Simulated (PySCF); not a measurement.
Trends in electronic spectra. Theory: TDDFT B3LYP/def2-SVPD, vertical, gas phase, core orbitals frozen in the response in PySCF. Geometries: GFN2-xTB; one conformer of each isolated species. Triplets are in the Tamm–Dancoff approximation. 'Strongest' means the level of largest summed f among the lowest 8 singlets; it needn't be the same kind of state in each.

Question: Rank by computed LUMO energy, highest first.
A. `C#CCC(=C)OCC`
B. `O=c1cc([SiH3])c1=O`
C. `C=CCCC(=O)Cl`
D. `O=CC1=C[SiH2]C1=O`
E. `O=C1[C@H]2CC[C@@H](C1)C2`

Answer: A (0.19 eV), E (-0.68 eV), C (-1.44 eV), B (-2.87 eV), D (-3.18 eV).

| SMILES | LUMO (eV) | f (S1) | f (strongest) | T1 (eV) | strongest (eV) | S1 mainly |
| --- | --- | --- | --- | --- | --- | --- |
| C#CCC(=C)OCC | 0.19 | 0.050 | 0.05 | 4.38 | 5.98 | H→L (56%) |
| O=C1C[C@@H]2CC[C@H]1C2 | -0.68 | 0.000 | 0.04 | 3.77 | 7.46 | H→L (98%) |
| C=CCCC(=O)Cl | -1.44 | 0.000 | 0.42 | 4.56 | 7.19 | H-1→L (70%) |
| O=c1cc([SiH3])c1=O | -2.87 | 0.000 | 0.25 | 2.69 | 5.87 | H→L (99%) |
| O=CC1=C[SiH2]C1=O | -3.18 | 0.000 | 0.23 | 2.22 | 5.48 | H→L (97%) |

H and L stand for HOMO and LUMO.

- `C#CCC(=C)OCC`: Löwdin shares by element: HOMO carbon 57% or more, oxygen 21%, hydrogen 4% or more (atoms not listed hold the other 17%); LUMO carbon 57% or more (atoms not listed hold the other 43%).
- `O=C1C[C@@H]2CC[C@H]1C2`: S1 has the pattern of n→π* at C=O.
- `C=CCCC(=O)Cl`: Löwdin shares by element: HOMO carbon 78% or more (atoms not listed hold the other 22%); LUMO carbon 49% or more, oxygen 33%, chlorine 11%.
- `O=c1cc([SiH3])c1=O`: Löwdin shares by element: HOMO oxygen 60%, carbon 23% or more (atoms not listed hold the other 18%); LUMO carbon 68% or more, oxygen 11% or more (atoms not listed hold the other 21%).
- `O=CC1=C[SiH2]C1=O`: Löwdin shares by element: HOMO oxygen 52%, carbon 15% or more, silicon 12% (atoms not listed hold the other 20%); LUMO carbon 66% or more, oxygen 15% or more (atoms not listed hold the other 19%).

Time and hardware: 5 timed runs behind this (TDDFT B3LYP/def2-SVPD; inputs of 11 to 18 atoms) took 24 to 89 s of wall time each (median 41 s), on one thread of Arm Neoverse N1 or Arm Neoverse V1 (where recorded). Some hosts were shared with other jobs.
